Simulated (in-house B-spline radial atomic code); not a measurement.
Checks on a self-consistent run for the polonium ion Po³⁺, [Xe] 4f14 5d10 6s2 (7f5/2)1. Method: Dirac-Hartree-Fock, average of the jj configuration, Fermi nucleus of rms radius 5.5628 fm. Calculated with a B-spline radial code for spherical atoms.

```tsv
orbital	q	ε (Eh)	<1/r>	<r²>	small-component weight
1s1/2	2	-3446.15401	105.129	0.000335615	0.10328
2s1/2	2	-628.74868	26.1207	0.0050152	0.023948
2p1/2	2	-603.32547	26.0292	0.00352625	0.024007
2p3/2	4	-512.92275	20.5115	0.00470058	0.020979
3s1/2	2	-156.35674	9.58217	0.0323948	0.0081128
3p1/2	2	-144.91761	9.47854	0.0294467	0.0080445
3p3/2	4	-124.35826	8.03842	0.0356857	0.007175
3d3/2	4	-105.89179	7.91967	0.0272098	0.0070308
3d5/2	6	-101.58820	7.60391	0.0288974	0.0067987
4s1/2	2	-38.90636	4.06196	0.154327	0.0027983
4p1/2	2	-33.87352	3.94988	0.156319	0.0027003
4p3/2	4	-28.70631	3.47317	0.185287	0.0023926
4d3/2	4	-20.53669	3.27602	0.19093	0.0021832
4d5/2	6	-19.56222	3.16611	0.200937	0.002098
4f5/2	6	-8.87433	2.83858	0.21407	0.0017322
4f7/2	8	-8.64752	2.79689	0.219874	0.0016973
5s1/2	2	-8.60085	1.68627	0.748119	0.00075066
5p1/2	2	-6.74689	1.56809	0.848784	0.00066656
5p3/2	4	-5.72124	1.39904	1.01499	0.00057051
5d3/2	4	-2.99407	1.15608	1.4581	0.00040615
5d5/2	6	-2.85728	1.11398	1.55367	0.00038118
6s1/2	2	-1.96526	0.673637	4.12583	0.00015556
7f5/2	1	-0.24909	0.147847	123.736	1.5153e-05
```

Electron-electron repulsion V_ee = 8017.5932 hartree.

Question: What total energy follows from the eigenvalues?

Answer: The eigenvalues count the repulsion twice, so E = Σqε - V_ee = -14210.437 - 8017.593 = -22228.030 hartree; the run printed -22228.030.

Question: Does the Dirac virial theorem hold?

Answer: For a point nucleus E = -2c²Σq·w, with w the small-component weight. Here Σq·w = 0.59153 and c = 137.0360, so the ratio E/(-2c²Σq·w) is 1.000516; the finite nucleus accounts for the departure from 1.

Question: What diamagnetic shielding (Lamb formula) and susceptibility (Langevin formula) do the radii give?

Answer: σ = (α²/3)Σq<1/r> = 670.513/(3·137.036²) = 11902 ppm, and χ = -0.79199×10⁻⁶·Σq<r²> = -127.8×10⁻⁶ cm³/mol with Σq<r²> = 161.36 bohr². Both are non-relativistic formulas without the paramagnetism of open shells; for so heavy an element the full relativistic shielding is larger by tens of per cent and can be twice as large.

Timing: the run behind this took 2.5 s of wall time on one thread (processor not recorded).
